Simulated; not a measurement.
The numbers below are computed, except where a source is named.
Species: At III. Configuration: [Hg] 6p3.

Code: a radial shooting solver on a logarithmic mesh with Libxc functionals. Model: Dirac Kohn-Sham, PBE, spin-unpolarised, spherical densities, finite nucleus; open shells fill j = l - 1/2 first; Fermi nuclear charge, rms radius 5.5391 fm.

Energy parts (hartree):
total: -22918.5800
kinetic: 27020.0199
electron-nucleus: -58225.7279
Hartree: 8702.1530
exchange-correlation: -415.0250

Orbitals (lengths in bohr, moments of r in powers of bohr; <r^-3> diverges for s and p1/2; r(90%) holds 90 % of the orbital's charge):
\begin{tabular}{lrrrr}
orbital & occ. & eigenvalue (hartree) & r(90%) & <r^-3> \\ \hline
1s1/2 & 2 & -3516.529 & 0.0281 & - \\
2s1/2 & 2 & -637.5089 & 0.100 & - \\
2p1/2 & 2 & -613.4267 & 0.0872 & - \\
2p3/2 & 4 & -517.8895 & 0.0995 & 26570 \\
3s1/2 & 2 & -156.0307 & 0.244 & - \\
3p1/2 & 2 & -145.0461 & 0.235 & - \\
3p3/2 & 4 & -123.5096 & 0.259 & 6370 \\
3d3/2 & 4 & -105.5064 & 0.233 & 1123 \\
3d5/2 & 6 & -100.9770 & 0.239 & 901.5 \\
4s1/2 & 2 & -37.25655 & 0.521 & - \\
4p1/2 & 2 & -32.42201 & 0.527 & - \\
4p3/2 & 4 & -27.04390 & 0.576 & 1601 \\
4d3/2 & 4 & -19.17838 & 0.595 & 258.9 \\
4d5/2 & 6 & -18.17530 & 0.610 & 202.8 \\
4f5/2 & 6 & -7.92679 & 0.653 & 46.53 \\
4f7/2 & 8 & -7.68812 & 0.662 & 43.94 \\
5s1/2 & 2 & -7.49365 & 1.12 & - \\
5p1/2 & 2 & -5.76471 & 1.20 & - \\
5p3/2 & 4 & -4.66932 & 1.32 & 322.5 \\
5d3/2 & 4 & -2.20518 & 1.63 & 38.13 \\
5d5/2 & 6 & -2.06077 & 1.69 & 29.25 \\
6s1/2 & 2 & -1.34274 & 2.72 & - \\
6p1/2 & 2 & -0.93191 & 3.18 & - \\
6p3/2 & 1 & -0.79528 & 3.54 & 39.43 \\
\end{tabular}

The highest occupied level is 6p3/2 at -21.641 eV. The density falls to 0.001 e/bohr^3 at r = 3.98 bohr. The electron density at the nucleus is 3.504e+06 e/bohr^3.

The calculation behind this took 0.24 s of wall time on one thread (processor not recorded).
